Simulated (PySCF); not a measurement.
## HF beside CCSD(T) along the sixth-period p block: bonds to F

HF and CCSD(T) in PySCF with def2-SVP on every atom (core potentials on Tl, Pb, Bi, At), for the lowest determinant that a PBE0 search found; no spin–orbit coupling.

```tsv
molecule	state (unpaired electrons)	HF Re (Å)	HF ωe (cm⁻¹)	HF De (eV)	CCSD(T) Re (Å)	CCSD(T) ωe (cm⁻¹)	CCSD(T) De (eV)
TlF	singlet (closed shell)	2.090	514	3.01	?	?	?
PbF	doublet (π ↑)	2.056	559	2.36	2.069	549	3.90
BiF	triplet (π ↑↑)	2.034	590	1.49	2.055	564	3.03
AtF	singlet (closed shell)	2.010	638	0.43	2.058	557	2.18
```

Task: Estimate the CCSD(T) values of TlF by adding the mean shift from HF to CCSD(T) of the other rows, and compare with the calculation.

Result: The mean shifts are +2.7 pm, -39 cm⁻¹ and +1.61 eV, which give 2.117 Å, 475 cm⁻¹ and 4.62 eV. CCSD(T)/def2-SVP gives Re = 2.095 Å, ωe = 516 cm⁻¹, De = 4.55 eV.

Task: What are the mean differences of HF from CCSD(T) over the whole series?

Result: Re -2.2 pm, ωe +29 cm⁻¹, De -1.59 eV.

In a basis of this size CCSD(T) is itself not converged; it tends to give bonds that are too long and too weak.

Correlated steps freeze 5 core orbitals. Correlated levels converge slowly with the basis: in double zeta they bind strong bonds too weakly, by up to about 1 eV, and carry superposition errors of some tenths. Spin–orbit coupling is left out, which matters for elements this heavy, above all for dissociation energies. Where the molecule has an RHF reference, its open-shell atoms are computed with UHF. States were picked by a PBE0 search and need not be the measured ground states.
